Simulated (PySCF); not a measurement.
C2H6Ga, doublet, geometry from GFN2-xTB (such geometries of metal compounds can be far from the true shape) (the spin is typed, not shown lowest); MN15/cc-pVDZ (PySCF).

This input is right and runs as meant.

Here is a job for PySCF.
```python
from pyscf import gto, scf, dft

mol = gto.Mole()
mol.atom = '''
    Ga    0.284270   -0.046263    0.337549
    C     0.965735    0.271293   -1.686079
    H     2.049962    0.202667   -1.787646
    H     0.644987    1.260383   -2.020478
    H     0.504537   -0.478527   -2.332641
    C    -1.852684   -0.126949    0.632892
    H    -2.253300   -0.998642    0.110724
    H    -2.300109    0.770744    0.200530
    H    -2.136743   -0.188544    1.684600
'''
mol.basis = 'cc-pvdz'
mol.charge = 0
mol.spin = 1
mol.verbose = 3
mol.build()

mf = dft.UKS(mol)
mf.xc = 'mn15'
mf.kernel()
mf.analyze()
```

It converges to -2004.76259 Eh.

Edit:
```diff
 mf = dft.UKS(mol)
-mf.xc = 'mn15'
+mf.xc = 'mn115'
 mf.kernel()
```

**Question.** Predict the outcome of the edited job.

**Answer.** The functional is misspelt as mn115. The run stops with an error: `KeyError: "LibXCFunctional: name 'MN115' not found."`.

Edit:
```diff
 mol.atom = '''
-    Ga    0.284270   -0.046263    0.337549
-    C     0.965735    0.271293   -1.686079
-    H     2.049962    0.202667   -1.787646
-    H     0.644987    1.260383   -2.020478
-    H     0.504537   -0.478527   -2.332641
-    C    -1.852684   -0.126949    0.632892
-    H    -2.253300   -0.998642    0.110724
-    H    -2.300109    0.770744    0.200530
-    H    -2.136743   -0.188544    1.684600
+Ga    0.28426959   -0.04626283    0.33754938
+C     0.96573546    0.27129310   -1.68607889
+H     2.04996237    0.20266690   -1.78764556
+H     0.64498740    1.26038281   -2.02047806
+H     0.50453663   -0.47852729   -2.33264092
+Cc    -1.85268417   -0.12694858    0.63289206
+H    -2.25329988   -0.99864153    0.11072444
+H    -2.30010891    0.77074376    0.20052996
+H    -2.13674271   -0.18854403    1.68460024
 '''
```

**Question.** What does the program do after this edit?

**Answer.** The element symbol of atom 6 was typed as Cc. The run stops with an error: `RuntimeError: Unsupported atom symbol CC`.

Edit:
```diff
 mol.spin = 1
+mol.unit = 'Bohr'
 mol.build()
```

**Question.** What happens when this is run?

**Answer.** unit='Bohr' was typed over coordinates in ångström. The run ends without an error, but with the wrong result: -1999.75875 Eh against -2004.76259 Eh for the correct input (5.00 Eh). Signs: nuclear repulsion 297.34 Eh in place of 157.35 Eh.
